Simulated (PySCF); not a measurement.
Compound: 4-ethylpiperidine, C7H15N.
Cartesian coordinates in Å at the PBE0-D3(BJ)/def2-SVP level; atoms count from 1:
```xyz
23
C7H15N angstrom
C      2.918    0.206    0.644
C      1.891   -0.668   -0.058
C      0.582    0.034   -0.414
C     -0.189    0.532    0.810
C     -1.525    1.160    0.413
N     -2.359    0.311   -0.412
C     -1.653   -0.180   -1.579
C     -0.324   -0.863   -1.258
H      3.860   -0.338    0.807
H      2.565    0.549    1.629
H      3.151    1.103    0.047
H      2.331   -1.071   -0.988
H      1.660   -1.550    0.568
H      0.833    0.921   -1.030
H     -0.375   -0.324    1.486
H      0.410    1.259    1.382
H     -2.094    1.458    1.309
H     -1.330    2.092   -0.150
H     -2.695   -0.477    0.139
H     -2.315   -0.859   -2.139
H     -1.461    0.682   -2.245
H      0.191   -1.157   -2.188
H     -0.523   -1.798   -0.700
```

Computed, not measured: PySCF 2.14.0, PBE0-D3(BJ)/def2-SVP geometry optimisation, gas phase.

Take the most abundant isotopes and a rigid rotor. The values belong to one conformer with, in the numbering `[CH3:1][CH2:2][CH:3]1[CH2:4][CH2:5][NH:6][CH2:7][CH2:8]1`, C1–C2–C3–C4 -63°, C2–C3–C4–C5 -177°, C3–C4–C5–N6 53°, C4–C5–N6–C7 -53°, C5–N6–C7–C8 53°.

Task: What are A, B and C (MHz)?

Result: Ia = 126.69, Ib = 388.84, Ic = 477.42 u·Å²; 505379 MHz·u·Å²/I gives A = 3989, B = 1300, C = 1059 MHz.

Task: Classify the top.

Result: An asymmetric top: κ = (2 × 1300 − 3989 − 1059)/(3989 − 1059) = -0.84.

Task: What does the inertial defect say?

Result: Not planar: Δ = Ic − Ia − Ib = -38.11 u·Å². For a rigid frame Δ = −2 Σ m c², so Σ m c² = 19.05 u·Å² lies off the ab plane: 14.11 from hydrogen and 4.95 from heavier atoms. The atom farthest from that plane is 1.40 Å away.

Task: Which types of transition are allowed, and where do some lines up to J = 3 fall?

Result: The dipole components are |μa| = 0.85 D, |μb| = 0.19 D, |μc| = 0.59 D. The squared components, which scale the intensities, stand as 1.00 : 0.05 : 0.48 (a : b : c). Some lines, for components of 0.1 D or more:

```csv
type,branch,"J(Ka,Kc)",MHz,lower level (cm⁻¹)
c,Q,"1(1,1) ← 1(0,1)",2690,0.079
b,Q,"1(1,0) ← 1(0,1)",2931,0.079
b,Q,"2(1,1) ← 2(0,2)",3187,0.235
a,R,"2(1,2) ← 1(1,1)",4475,0.168
b,R,"1(1,1) ← 0(0,0)",5048,0.000
a,R,"3(1,2) ← 2(1,1)",7427,0.342
c,R,"2(1,1) ← 1(0,1)",7888,0.079
c,Q,"2(2,1) ← 2(1,1)",8069,0.342
b,Q,"2(2,0) ← 2(1,1)",8084,0.342
b,Q,"3(2,2) ← 3(1,3)",9163,0.541
b,R,"3(1,3) ← 2(0,2)",9168,0.235
c,R,"3(1,2) ← 2(0,2)",10614,0.235
c,R,"2(2,1) ← 1(1,1)",13267,0.168
b,R,"2(2,0) ← 1(1,1)",13283,0.168
b,Q,"3(3,0) ← 3(2,1)",13983,0.849
c,R,"3(2,1) ← 2(1,1)",15220,0.342
c,R,"3(2,2) ← 2(1,2)",15867,0.318
c,R,"3(3,1) ← 2(2,1)",21135,0.611
```

Task: Estimate the classical rotational partition function at 10 K, 200 K and 500 K.

Result: Point group C1, symmetry number σ = 1; q = (√π/σ)·√((kT/h)³/(ABC)), k/h = 20836.6 MHz/K: 2280 at 10 K, 204000 at 200 K, 805000 at 500 K.

No frequency check. No vibrational averaging or centrifugal distortion is included, and the geometry carries the error of its method. A rigid rotor knows nothing of inversion at nitrogen or internal rotation, which can split or shift real lines. Quadrupole hyperfine structure (14N) is left out.

On an Arm Neoverse V2 with one thread, shared host with 96 logical CPUs at a one-minute load of 13, this took 97 s wall and 0.76 GiB of memory at its peak. That covers the optimisation of the geometry.
